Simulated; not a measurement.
Reactions of GeH8N2Si, SMILES `N[SiH](N)[GeH3]`.

Gas-phase electronic energies from the program, PBE0-D4/def2-TZVP geometries. CCSD(T)/CBS adds triple-zeta CCSD(T) − MP2 to the extrapolated MP2 energy (def2 sets, frozen cores). This one scheme is used for every species. DFT in def2-TZVPP. def2 core potentials past Kr. For Ga, Ge, Mg, Te outer-core shells are correlated without core-valence functions, which leaves a few kJ/mol of doubt a bond. Scalar relativity is left out up to krypton. Each species was taken in one conformer, which may not be the lowest.

```csv
reaction,CCSD/CBS(def2) (kcal/mol),PBE0-D4 (kcal/mol),ωB97M-V (kcal/mol),MP2/CBS(def2) (kcal/mol),CCSD(T)/CBS(def2) (kcal/mol)
`N[SiH](N)[GeH3]` + `CBF` → `CB[SiH](N)N` + `[F][GeH3]`,34.2,35.0,34.6,34.8,34.4
`N[SiH](N)[GeH3]` + `[MgH][N]([SiH3])[SiH3]` → `N[SiH2][GeH3]` + `[NH2][Mg][N]([SiH3])[SiH3]`,0.6,2.8,2.8,-0.1,0.7
`N[SiH](N)[GeH3]` → `N[SiH2][GeH2][NH2]`,16.9,16.6,17.1,17.1,16.7
`N[SiH](N)[GeH3]` + `SC1=N[SiH2]1` → `[GeH3][C]1=N[SiH2]1` + `N[SiH](N)S`,-17.9,-14.1,-16.9,-17.8,-17.5
`N[SiH](N)[GeH3]` + `O[Si]1(F)CO1` → `F[Si]1([GeH3])CO1` + `N[SiH](N)O`,-3.8,-4.1,-4.3,-4.1,-4.0
`N[SiH](N)[GeH3]` → `[NH2][GeH3]` + `N[SiH]`,55.3,58.4,53.6,59.0,55.6
`N[SiH](N)[GeH3]` + `OC[TeH]` → `[GeH3][O]C[TeH]` + `N[SiH2]N`,-2.2,1.7,-1.9,-3.0,-1.8
`N[SiH](N)[GeH3]` + `C=[CH][GaH][F]` → `C=[CH][GaH][GeH3]` + `N[SiH](N)F`,-24.1,-21.6,-23.0,-23.8,-23.6
`N[SiH](N)[GeH3]` + `[F][Ga]([SH])[Cl]` → `N[SiH](N)S` + `[F][Ga]([Cl])[GeH3]`,-6.9,-6.7,-7.6,-7.3,-6.7
```

Largest T1 diagnostic: 0.016, for `SC1=N[SiH2]1`.

Wall-clock times of runs on species here (5 to 14 atoms): PBE0-D4/def2-TZVPP single point (24 runs), 0.96 to 23 s each on 2 to 4 threads; PBE0-D4/def2-TZVP vibrational analysis (20 runs), 22 s to 9.6 min each on 2 to 4 threads, plus one NVIDIA H100 GPU for one of the runs. They ran on various AMD EPYC, Arm Neoverse and Intel Xeon processors (where recorded). Some hosts and some GPUs were shared, and the program was a development build.
